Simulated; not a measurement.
All-electron atom: neutral tellurium in [Kr] 4d10 5s1.5 5p4 6p0.5 (fractional occupations, a model configuration). Calculated with a radial shooting solver on a logarithmic mesh with Libxc functionals: scalar-relativistic Kohn-Sham, r2SCAN, spin-polarised, spherical densities, finite nucleus; open shells are filled with parallel spins first (spin-orbit coupling, left out, can overturn this in heavy ions); meta-GGA in the generalised Kohn-Sham scheme; Fermi nuclear charge, rms radius 4.7423 fm.

X-ray form factor f0, the Fourier transform of the density (f0(0) = 52):

sin(theta)/lambda (1/angstrom)  f0 (electrons)
0.05                                    50.526
0.1                                     47.986
0.15                                    44.815
0.2                                     41.637
0.25                                    38.726
0.3                                     36.091
0.4                                     31.440
0.5                                     27.477
0.6                                     24.242
0.8                                     19.782
1                                       16.976
1.25                                    14.222
1.5                                     11.720
2                                        7.912

Timing: the run behind this took 0.34 s on one thread (processor not recorded).
